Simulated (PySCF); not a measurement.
Cl₆Ga₂, singlet, at a GFN2-xTB geometry (such geometries of metal compounds can be far from the true shape). Base run: DF-PBE/pcseg-1 run with PySCF.

Here is a job for PySCF.
```python
from pyscf import gto, scf, dft

mol = gto.M(
    atom='''
Ga    1.623644    0.000118    0.002171
Ga   -1.623644   -0.000118   -0.002171
Cl   -0.000124    1.641645    0.003067
Cl    2.576549   -0.003268    1.853255
Cl    2.581495    0.003644   -1.846358
Cl    0.000124   -1.641645   -0.003067
Cl   -2.581495   -0.003644    1.846358
Cl   -2.576549    0.003268   -1.853255
''',
    basis='pcseg-1',
    charge=0,
    spin=0,
    verbose=4,
)

mf = dft.RKS(mol)
mf.xc = 'pbe'
mf = mf.density_fit(auxbasis='def2-universal-jkfit')
mf.kernel()
mf.analyze()
```

Each row names what was changed in the base input (with any setting that the change needs).

```
change                                                           ΔE vs base (eV)  <S^2>  SCF cycles                outcome
---------------------------------------------------------------  ---------------  -----  ----------  ---------------------
base                                                                        0.00  0.000          10              converged
charge = -1; multiplicity = 2                                              -0.62  0.751          13              converged
reference = unrestricted                                                    0.00  0.000          10              converged
charge = 0; multiplicity = 3                                                   -      -          28          not converged
charge = 1; multiplicity = 2                                                   -      -          14          not converged
charge = 1; multiplicity = 2; reference = restricted open-shell                -      -           -  cut at the time limit
charge = 0; multiplicity = 3; reference = restricted open-shell                -      -           -  cut at the time limit
```

Open shells are given as the SCF converged; they aren't shown to be the lowest states, and a large step between rows can be another state.

All states are at the same geometry, so the differences are vertical. Another spin state of an ion may lie lower. Anions depend strongly on diffuse functions, and one that lies above the neutral species isn't bound at this level. A row whose <S^2> is well above S(S+1) is a mixture of spin states.
